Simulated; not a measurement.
Reactions of C2H8O3Si2 (`C=C[SiH](O)[SiH](O)O`).

Isolated molecules relaxed with PBE0-D4/def2-TZVP; ΔE leaves out vibrations. CCSD(T)/CBS is the MP2 limit (def2-TZVPP, def2-QZVPP) plus CCSD(T) − MP2 in def2-TZVPP, frozen cores. This one scheme is used for every species, atoms too. Double bonds are as drawn, so ΔE can hold a change between cis and trans. Functionals use def2-TZVPP. No spin–orbit coupling; open shells (•) take unrestricted orbitals. Spin–orbit coupling would lower the free atoms: a little for C, O, Si. For Ge outer-core shells are correlated without core-valence functions, so the limit isn't a true one: a few kJ/mol of doubt a bond, and 10 to 20 or more in all where bonds break to atoms. Scalar relativity is left out up to krypton. One conformer a species, not always the lowest.

```json
{"reaction": "`C=C[SiH](O)[SiH](O)O` → 2 C• + 8 H• + 3 O• + 2 Si•", "CCSD(T)/CBS(def2) (eV)": "?"}
{"reaction": "`C=C[SiH](O)[SiH](O)O` + `[SiH3]S` → `O[SiH](O)S[SiH3]` + `C=C[SiH2]O`", "CCSD(T)/CBS(def2) (eV)": "-0.95"}
{"reaction": "`C=C[SiH](O)[SiH](O)O` → `C=C[Si](O)(O)O[SiH3]`", "CCSD(T)/CBS(def2) (eV)": "?"}
{"reaction": "`C=C[SiH](O)[SiH](O)O` + CH₃OH → `CO[SiH](O)[SiH](O)O` + `C=C`", "CCSD(T)/CBS(def2) (eV)": "-0.99"}
{"reaction": "`C=C[SiH](O)[SiH](O)O` + `O[SiH2]S[SiH2]Cl` → `O[SiH](O)S[SiH2]Cl` + `C=C[SiH](O)[SiH2]O`", "CCSD(T)/CBS(def2) (eV)": "0.03"}
{"reaction": "`C=C[SiH](O)[SiH](O)O` + H₂ → `C=C[SiH2][SiH](O)O` + H₂O", "CCSD(T)/CBS(def2) (eV)": "?"}
{"reaction": "`C=C[SiH](O)[SiH](O)O` + HCl → `C=C[Si@H](O)[Si@@H](O)Cl` + H₂O", "CCSD(T)/CBS(def2) (eV)": "-0.04"}
{"reaction": "`C=C[SiH](O)[SiH](O)O` + `[NH2][GeH2][OH]` → `[OH][GeH2][NH][SiH](O)O` + `C=C[SiH2]O`", "CCSD(T)/CBS(def2) (eV)": "-1.23"}
{"reaction": "`C=C[SiH](O)[SiH](O)O` + HCl → `C=C[SiH](O)Cl` + `O[SiH2]O`", "CCSD(T)/CBS(def2) (eV)": "-1.35"}
{"reaction": "`C=C[SiH](O)[SiH](O)O` + `C/N=C/Cl` → `C=C[Si@H](O)[Si@@H](O)Cl` + `C/N=C/O`", "CCSD(T)/CBS(def2) (eV)": "-0.32"}
```

**Question.** Fill in the missing values. (Estimate.)

**Answer.** Computed: `C=C[SiH](O)[SiH](O)O` → 2 C• + 8 H• + 3 O• + 2 Si•: +60.99 eV; `C=C[SiH](O)[SiH](O)O` → `C=C[Si](O)(O)O[SiH3]`: -1.63 eV; `C=C[SiH](O)[SiH](O)O` + H₂ → `C=C[SiH2][SiH](O)O` + H₂O: +0.68 eV.

Largest T1 diagnostic: 0.013, for `C/N=C/O`.

Wall-clock times of runs on species here (2 to 15 atoms): CCSD(T)/def2-QZVPP single point (5 runs), 0.15 to 87 s each on 2 threads, plus one NVIDIA H100 GPU for one of the runs; CCSD(T)/def2-TZVPP single point (22 runs), 0.1 s to 3.3 min each on 2 to 4 threads, plus one NVIDIA H100 GPU for 9 of the runs; MP2/def2-QZVPP single point (17 runs), 3.9 to 40 s each on 2 to 4 threads, plus one NVIDIA H100 GPU for 9 of the runs; PBE0-D4/def2-TZVP vibrational analysis (14 runs), 0.15 s to 4 min each on 2 to 4 threads, plus one NVIDIA H100 GPU for one of the runs. They ran on various AMD EPYC, Arm Neoverse and Intel Xeon processors (where recorded). Some hosts and some GPUs were shared with other jobs. The program was a development build.
